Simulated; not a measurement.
Computed with an electronic-structure code on PBE0-D4/def2-TZVP structures; ΔE is electronic, products minus reactants. CCSD(T)/CBS is the MP2 limit (def2-TZVPP, def2-QZVPP) plus CCSD(T) − MP2 in def2-TZVPP, frozen cores. This one scheme is used for every species. Functionals use def2-TZVPP. One conformer a species, not always the lowest.

Reaction (ligand exchange at the Si–N bond): `[SiH3]C1=CN1[SiH3]` + `NBO` → `NBO[SiH3]` + `[SiH3]C1=CN1`

`[SiH3]C1=CN1[SiH3]`:

Z-matrix (Å, degrees):
```
Si
C 1 1.822
H 1 1.485 2 109.4
H 1 1.485 2 109.6 3 119.3
H 1 1.484 2 108.2 3 -120.1
C 2 1.282 1 164.7 3 138.3
N 2 1.611 1 136.7 3 -66.5
H 6 1.079 2 150.6 1 -16.2
Si 7 1.748 2 118.4 1 78.1
H 9 1.495 7 112.5 2 25.7
H 9 1.488 7 108.4 2 146.8
H 9 1.484 7 107.9 2 -94.8
```

`NBO`:

Cartesian coordinates in Å:
```
N 0.369 -0.541 -0.844
B -0.277 -0.004 0.272
O 0.205 1.159 0.816
H 1.174 -0.109 -1.265
H 0.068 -1.388 -1.289
H -1.236 -0.562 0.735
H -0.303 1.446 1.575
```

`NBO[SiH3]`:

```xyz
10

N     1.879    0.809   -0.685
B     0.942    0.006   -0.033
O    -0.393    0.267   -0.194
Si   -1.745   -0.449    0.402
H     2.868    0.662   -0.602
H     1.616    1.580   -1.276
H     1.315   -0.902    0.661
H    -2.518    0.554    1.176
H    -2.573   -0.932   -0.732
H    -1.391   -1.594    1.282
```

`[SiH3]C1=CN1`:

Cartesian coordinates in Å:
```
Si 1.372 -0.500 0.281
C -0.354 -0.008 -0.066
C -1.586 -0.083 -0.406
N -1.314 1.165 0.293
H 2.294 0.435 -0.413
H 1.587 -1.882 -0.213
H 1.621 -0.427 1.743
H -2.440 -0.600 -0.810
H -1.180 1.899 -0.409
```

Problem. Is it downhill or uphill in electronic energy at CCSD(T)/CBS, and by how much? (Best estimate.)

Solution. The calculation gave: Downhill: ΔE = -63.4 kJ/mol.

Problem. What do these levels give: PBE-D4, PBE0-D4, ωB97M-V, PBE, r2SCAN, PBE0, HF/def2-TZVPP, CCSD(T)/def2-TZVPP, MP2/def2-QZVPP, HF/CBS(def2), MP2/CBS(def2), CCSD/CBS(def2)? (Best estimate.)

Solution. The program gave: PBE-D4 -52.2, PBE0-D4 -58.4, ωB97M-V -63.6, PBE -55.6, r2SCAN -61.5, PBE0 -61.6, HF/def2-TZVPP -81.4, CCSD(T)/def2-TZVPP -64.3, MP2/def2-QZVPP -59.9, HF/CBS(def2) -81.9, MP2/CBS(def2) -59.3, CCSD/CBS(def2) -67.7 kJ/mol.

Largest T1 diagnostic among the species: 0.014.

The D4 term adds +5.6 kJ/mol with B3LYP and +3.2 kJ/mol with PBE0; it sums over pairs of atoms, weighted by their polarisabilities, and B3LYP, whose exchange is more repulsive, gets the larger term. In def2-TZVPP, CCSD(T) changes the Hartree–Fock value by +17.1 kJ/mol (the triples alone add +4.3 kJ/mol) and MP2 changes it by +21.1 kJ/mol.

B3LYP here is the variant with VWN-RPA as its local correlation; programs differ in this.

Wall times of runs on species here (7 to 12 atoms): PBE-D4/def2-TZVPP single point (4 runs), 1.5 to 3 s each on 2 to 4 threads; B97M-V/def2-TZVPP single point (3 runs), 3.8 to 12 s each on 2 threads; CCSD(T)/def2-QZVPP single point, 6.5 s on one NVIDIA H100 GPU, with 2 threads; MP2/def2-QZVPP single point (3 runs), 18 to 28 s each on 2 to 4 threads; PBE0-D4/def2-TZVP relaxation (4 runs), 15 to 45 s each on 2 to 4 threads; PBE0-D4/def2-TZVP vibrational analysis (3 runs), 62 s to 2.1 min each on 2 threads. They ran on various AMD EPYC and Arm Neoverse processors (where recorded). Some hosts and some GPUs were shared, and the program was a development build.
